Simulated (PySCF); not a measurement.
# What settings do to a single point of [Cm(H2O)]3+

The sound run of [Cm(H2O)]3+ (octet) uses PySCF 2.14.0, UKS PBE0, Cm Stuttgart RSC 1997 with ECP60, O def2-SVP, H def2-SVP; non-relativistic Hamiltonian with scalar-relativistic core potentials where named; density fitting; no spin-orbit coupling, grid (50, 194), threshold 1e-8 Eh and 55 cycles, at the relaxed geometry:

```xyz
4

Cm    0.0000    0.0000    0.0248
O     0.0000    0.0000    2.2470
H     0.7825    0.0000    2.8718
H    -0.7825    0.0000    2.8718
```

There Cm1 has a Mulliken charge of 2.58 e and the dipole about the centre of mass is 4.53 D. Each run below changes one thing and starts from free metal ions and neutral atoms unless it says otherwise; with 55 cycles, smearing, a level shift and second-order steps follow where DIIS fails, and their cycles count. Energy shifts count from the sound run. On f atoms grids over 110 angular points are at least (60, 302).

| change | outcome | cycles | energy shift (eV) | largest force component (eV/Å) | charge on Cm1 (e) | dipole about the centre of mass (D) |
| --- | --- | --- | --- | --- | --- | --- |
| grid (30, 86) | converged | 9 | -0.0252 | 0.23 | 2.58 | 4.53 |
| charge changed by -3, spin kept, limit 60 cycles | refused | – | – | – | – | – |
| cycle limit 5 | not converged | 5 | – | – | – | – |

Q: One further run converged with energy shift (eV) 0.85, largest force component (eV/Å) 2.87, charge on Cm1 (e) 2.56, dipole about the centre of mass (D) 4.73. Which change was it?
A. start from a density of up to 30 smeared cycles (not counted)
B. threshold 0.0001
C. all coordinates × 1.12

A: C.

Q: And the other changes listed?

A: 
| change | outcome | cycles | energy shift (eV) | largest force component (eV/Å) | charge on Cm1 (e) | dipole about the centre of mass (D) |
| --- | --- | --- | --- | --- | --- | --- |
| threshold 0.0001 | converged | 6 | 0.0000 | 0.01 | 2.58 | 4.53 |
| start from a density of up to 30 smeared cycles (not counted) | converged | 8 | 0.0000 | 0.01 | 2.58 | 4.53 |

Started from ions, an open shell can land on another state than the sound run's, and that then enters the shifts.

Forces carry noise of the integration grid, about 0.01 to 0.03 eV/Å.

Open shells may have lower solutions than the one found.

Timing: 7 of the runs behind this (PySCF; inputs of 4 atoms; 1 unconverged or failed) lasted 1.1 to 35 s of wall time each (median 3.7 s), on 4 threads of Arm Neoverse V1. The hosts were shared, so the times are rough.
